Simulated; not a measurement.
Question: The mean radii <r> (bohr) of the occupied orbitals of an atom or ion are listed with their occupations. Calculated with a radial shooting solver on a logarithmic mesh with Libxc functionals: non-relativistic Kohn-Sham, LB94 model potential, spin-polarised, spherical densities, point nucleus.

| orbital | occ. | <r> |
|---|---|---|
| 1s down | 1 | 0.01797 |
| 1s up | 1 | 0.01797 |
| 2s up | 1 | 0.07354 |
| 2s down | 1 | 0.07367 |
| 2p up | 3 | 0.06180 |

Name the element and its charge. Open shells, if any, are filled with parallel spins first.

Answer: Z = 84, polonium, charge +77: Po77+ in [He] 2s2 2p3. The 1s radius gives Z: for a bare nucleus <r> = 1.5/Z, 0.01786 bohr for Z = 84, and screening makes it slightly larger (0.01797 here). The occupations add up to 7, and the charge is Z minus that.

Cost: the run behind this took 0.04 s (wall time) on one thread (processor not recorded).
